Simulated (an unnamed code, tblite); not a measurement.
**Loss of Cl2: InCl3 → InCl + Cl2**

Species: InCl3 `[Cl][In]([Cl])[Cl]`, singlet; InCl, singlet; Cl2, singlet. 

Shapes, held fixed at every level: PBE0-D4/def2-TZVP. Programs: unnamed code, tblite 0.8.0. The zero-point and thermal change to 298 K, harmonic and unscaled (PBE0-D4/def2-TZVP), is -2.7 kJ/mol.

```tsv
level	kind	ΔH(298 K) (kJ/mol)	less CCSD(T)/def2-TZVPP	core time (sum over the molecules)
GFN1-xTB	semi-empirical	+170.5	-132.0	–
SPW92/def2-TZVPP	LDA	+288.0	-14.5	3.8 s
PBE-D4/def2-TZVPP	GGA	+267.0	-35.5	6.5 s
r2SCAN-D4/def2-TZVPP	meta-GGA	+306.5	+4.0	12 s
PBE0-D4/def2-TZVPP	global hybrid	+294.9	-7.6	9 s
r2SCAN0-D4/def2-TZVPP	global hybrid	+316.9	+14.4	13 s
MP2/def2-TZVPP	perturbation theory	+312.0	+9.5	–
CCSD(T)/def2-TZVPP	coupled cluster or CI	+302.5	0.0	65 s
```

The highest level, CCSD(T)/def2-TZVPP, gives ΔH(298 K) = +302.5 kJ/mol; the levels span +170.5 to +316.9. GFN1-xTB strays far from the other rows. The column of differences is taken from that level and isn't an error. No measured value is set beside it here. For atoms past krypton def2 sets carry core potentials with scalar relativity. Correlated rows may include outer-core shells of In, which these sets cover unevenly. Core time is wall time times threads, on shared x86 and Arm servers, and rough.

Run times: 24 timed runs behind this (inputs of 2 to 4 atoms), on 1 to 2 threads of various AMD EPYC, Arm Neoverse and Intel Xeon processors (where recorded). Some hosts were shared, so the times are rough. The unnamed code was a development build.
